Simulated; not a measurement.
Gas-phase electronic energies from the program, PBE0-D4/def2-TZVP geometries. CBS: MP2 limit from def2 TZ/QZ plus the TZ coupled-cluster correction, frozen cores. Functionals use def2-TZVPP. B3LYP here is the variant with VWN-RPA as its local correlation; programs differ in this. def2 core potentials past Kr. For Hf outer-core shells are correlated without core-valence functions, which leaves a few kJ/mol of doubt a bond. One conformer a species, not always the lowest.

Consider the formal exchange of groups at the Hf–O bond: `[OH][Hf]([SH])([SH])[SH]` + `C=COCCCl` → `[SH][Hf]([SH])([SH])[Cl]` + `C=COCCO`.

| level | ΔE (kJ/mol) |
| --- | --- |
| B3LYP-D4 | -5.2 |
| ωB97X-V | -1.6 |
| ωB97M-V | -2.6 |
| B2PLYP | -3.6 |
| r2SCAN | -8.2 |
| SCS-MP2/def2-TZVPP | -1.3 |
| HF/def2-QZVPP | -6.8 |
| HF/CBS(def2) | -6.8 |

Task: What does CCSD(T)/CBS give? (An estimate is asked.)

Result: Computed: -2.5 kJ/mol. The listed levels differ from it by -2.7, 0.9, -0.1, -1.1, -5.7, 1.2, -4.3, -4.3 kJ/mol.

Largest T1 diagnostic among the species: 0.016.

In def2-TZVPP, CCSD(T) changes the Hartree–Fock value by +3.1 kJ/mol (the triples alone add −1.0 kJ/mol) and MP2 changes it by +3.8 kJ/mol.

CCSD(T)/CBS has its own doubt, a few kJ/mol and more with outer-core shells, so smaller differences from it don't rank the levels.

Wall-clock times of runs on species here (8 to 14 atoms): PBE0-D4/def2-TZVPP single point (4 runs), 1.8 to 10 s each on 2 to 4 threads, plus one NVIDIA H100 GPU for 2 of the runs; PBE0-D4/def2-TZVP vibrational analysis (2 runs), 2.7 to 3.5 min each on 4 threads. They ran on various AMD EPYC and Arm Neoverse processors. The hosts and some GPUs were shared, and the program was a development build.
